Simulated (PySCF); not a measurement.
The aim was a calculation of FGeI (SMILES [F][Ge][I]), singlet, geometry from GFN2-xTB (core potentials on I) with CAMB3LYP/def2-SVP (PySCF).

Input for PySCF:
```python
from pyscf import gto, scf, dft

mol = gto.M(
    atom='''
Ge    0.610331    0.807343    1.001716
F     1.021713    2.121771   -0.186040
I    -0.542000   -0.847753   -0.573218
''',
    basis='def2-svp',
    ecp={'I': 'def2-svp'},
    charge=0,
    spin=0,
    verbose=4,
)

mf = dft.RKS(mol)
mf.xc = 'camb3lyp'
mf.omega = 0
mf.kernel()
```

Output, abridged:

```
PySCF version 2.14.0

[INPUT] verbose = 4
[INPUT] num. atoms = 3
[INPUT] num. electrons = 66
[INPUT] charge = 0
[INPUT] spin (= nelec alpha-beta = 2S) = 0
[INPUT] symmetry False subgroup None
[INPUT] Mole.unit = angstrom
[INPUT] Symbol           X                Y                Z      unit          X                Y                Z       unit  Magmom
[INPUT]  1 Ge     0.610331000000   0.807343000000   1.001716000000 AA    1.153358435332   1.525657158585   1.892968894595 Bohr   0.0
[INPUT]  2 F      1.021713000000   2.121771000000  -0.186040000000 AA    1.930757747908   4.009566089045  -0.351564648214 Bohr   0.0
[INPUT]  3 I     -0.542000000000  -0.847753000000  -0.573218000000 AA   -1.024231559514  -1.602020991278  -1.083225029671 Bohr   0.0

nuclear repulsion = 284.484046352191
number of shells = 28
number of NR pGTOs = 159
number of NR cGTOs = 72
basis = def2-svp
ecp = {'I': 'def2-svp'}

******** <class 'pyscf.dft.rks.RKS'> ********
method = RKS
initial guess = minao
damping factor = 0
level_shift factor = 0
DIIS = <class 'pyscf.scf.diis.CDIIS'>
diis_start_cycle = 1
diis_space = 8
diis_damp = 0
SCF conv_tol = 1e-09
SCF conv_tol_grad = None
SCF max_cycles = 50
direct_scf = True
direct_scf_tol = 1e-13
XC library pyscf.dft.libxc version 7.1.2
    S. Lehtola, C. Steigemann, M. J. T. Oliveira, and M. A. L. Marques,  SoftwareX 7, 1–5 (2018)
XC functionals = camb3lyp
    T. Yanai, D. P. Tew, and N. C. Handy,  Chem. Phys. Lett. 393, 51 (2004)
radial grids:
    Treutler-Ahlrichs [JCP 102, 346 (1995); DOI:10.1063/1.469408] (M4) radial grids

becke partition: Becke, JCP 88, 2547 (1988); DOI:10.1063/1.454033
pruning grids: <function nwchem_prune>
grids dens level: 3
symmetrized grids: False
atomic radii adjust function: <function treutler_atomic_radii_adjust>
small_rho_cutoff = 0
Set gradient conv threshold to 3.16228e-05
Initial guess from minao.
tot grids = 56864
init E= -2485.36390819867
  HOMO = -0.925611591471181  LUMO = -0.57521385948603  gap/eV = 9.53481
cycle= 1 E= -2517.96980387304  delta_E= -32.6  |g|= 2.58  |ddm|= 8.64
  HOMO = -0.101594374027981  LUMO = -0.0509713937440687  gap/eV = 1.37752
cycle= 2 E= -2515.7841917023  delta_E= 2.19  |g|= 2.69  |ddm|= 7.16
  HOMO = -0.287394861274599  LUMO = -0.0174903359624581  gap/eV = 7.34448
cycle= 3 E= -2519.00845942837  delta_E= -3.22  |g|= 0.89  |ddm|= 4.86
  HOMO = -0.372299257387206  LUMO = -0.152860164889766  gap/eV = 5.97124
cycle= 4 E= -2519.33654048507  delta_E= -0.328  |g|=  0.2  |ddm|= 1.84
  HOMO = -0.393288460446515  LUMO = -0.135343910851972  gap/eV = 7.01903
cycle= 5 E= -2519.34943613364  delta_E= -0.0129  |g|= 0.0657  |ddm|= 0.417
  HOMO = -0.40562836484324  LUMO = -0.122369440452673  gap/eV = 7.70787
cycle= 6 E= -2519.35078864347  delta_E= -0.00135  |g|= 0.026  |ddm|= 0.105
  HOMO = -0.409854478925491  LUMO = -0.121066230832405  gap/eV = 7.85833
cycle= 7 E= -2519.35102340582  delta_E= -0.000235  |g|= 0.00807  |ddm|= 0.035
  HOMO = -0.410040732488099  LUMO = -0.12019828593472  gap/eV = 7.88701
cycle= 8 E= -2519.35106556244  delta_E= -4.22e-05  |g|= 0.00141  |ddm|= 0.0213
  HOMO = -0.409954280126158  LUMO = -0.120152086094485  gap/eV = 7.88592
cycle= 9 E= -2519.35106783291  delta_E= -2.27e-06  |g|= 0.000593  |ddm|= 0.00474
  HOMO = -0.409960069173953  LUMO = -0.120226181261941  gap/eV = 7.88406
cycle= 10 E= -2519.35106818519  delta_E= -3.52e-07  |g|= 0.00019  |ddm|= 0.00171
  HOMO = -0.409934845142011  LUMO = -0.120184765215249  gap/eV = 7.88450
cycle= 11 E= -2519.35106823482  delta_E= -4.96e-08  |g|= 3.6e-05  |ddm|= 0.000822
  HOMO = -0.40994180577494  LUMO = -0.120179237827507  gap/eV = 7.88484
cycle= 12 E= -2519.35106823675  delta_E= -1.93e-09  |g|= 9.32e-06  |ddm|= 0.000162
  HOMO = -0.409941076982145  LUMO = -0.120178678511742  gap/eV = 7.88484
cycle= 13 E= -2519.35106823686  delta_E= -1.11e-10  |g|= 2.04e-06  |ddm|= 3.23e-05
  HOMO = -0.409940770945987  LUMO = -0.120179008103662  gap/eV = 7.88482
Extra cycle  E= -2519.35106823686  delta_E= -1.82e-12  |g|= 8.18e-07  |ddm|= 5.21e-06
converged SCF energy = -2519.35106823686
```

Question: Diagnose this run.

Answer: mf.omega = 0 was set on a range-separated functional. The run ends without an error, but with the wrong result: -2519.35107 Eh against -2474.37597 Eh for the correct input (-44.98 Eh). Mend: drop the line.
```diff
 mf.xc = 'camb3lyp'
-mf.omega = 0
 mf.kernel()
```
